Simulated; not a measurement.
The first iterations of a band of CH6BNO + H3N (14 atoms, charge 0, multiplicity 1).

Computed with RKS revPBE-D4/6-31G* in the program.

```yaml
movable_images: 7
climbing_image: yes
spring: 5.0 eV/Å²
optimiser: quadratic models (default)
start_path: through a guess of the saddle point
force_threshold: 0.2 eV/Å
iteration_limit: 60
end_points: relaxed
```

Image 0:

```xyz
14
Properties=species:S:1:pos:R:3
B 0.456 0.166 -0.120
C 0.442 0.385 1.472
H -0.582 0.285 1.881
H 1.062 -0.376 1.986
H 0.822 1.375 1.783
N 0.988 1.186 -0.966
H 1.017 1.086 -1.978
H 1.362 2.063 -0.622
O -0.025 -0.978 -0.724
H -0.369 -1.623 -0.042
N -0.961 -2.771 1.250
H -0.665 -3.745 1.118
H -0.579 -2.472 2.155
H -1.981 -2.793 1.363
```

Image 8:

```xyz
14
Properties=species:S:1:pos:R:3
B 0.095 -0.859 -0.584
C -0.278 0.206 2.662
H -0.616 0.562 3.648
H 0.676 0.686 2.395
H -1.022 0.453 1.891
N 1.284 -0.095 -0.831
H 2.201 -0.528 -0.891
H 1.217 0.763 -1.370
O -1.125 -0.198 -0.794
H -1.873 -0.801 -0.636
N 0.153 -2.237 -0.150
H -0.627 -2.650 0.358
H 1.038 -2.627 0.170
H -0.133 -0.886 2.688
```

| iteration | highest image above the first end (eV) | largest band force component (eV/Å) |
| --- | --- | --- |
| 1 | 9.406 | 23.981 |
| 2 | 5.591 | 4.533 |
| 3 | 4.092 | 2.337 |
| 4 | 2.749 | 2.228 |
| 5 | 1.961 | 1.728 |

Does the band converge within its limit, and where does its top end?

The forces met the threshold. It ended after 17 iterations with the highest image 2.226 eV above the first end. The threshold of 0.2 eV/Å is loose, so the images may lie well off the minimum-energy path. The profile has 2 maxima (images 5, 7) with wells between them (image 6): this band takes more than one step, which may be the mechanism or a detour left from its start path. Neighbouring images differ by up to 2.5 eV, so the band resolves the path poorly. The order of the stationary point at the top wasn't checked. The orbitals stay closed-shell, which can raise the energy where a bond breaks towards radicals; this wasn't checked here.

Run time: 2.6 min on 2 threads of Intel(R) Xeon(R) Platinum 8488C (Sapphire Rapids), on a shared host, peak memory 0.16 GiB.
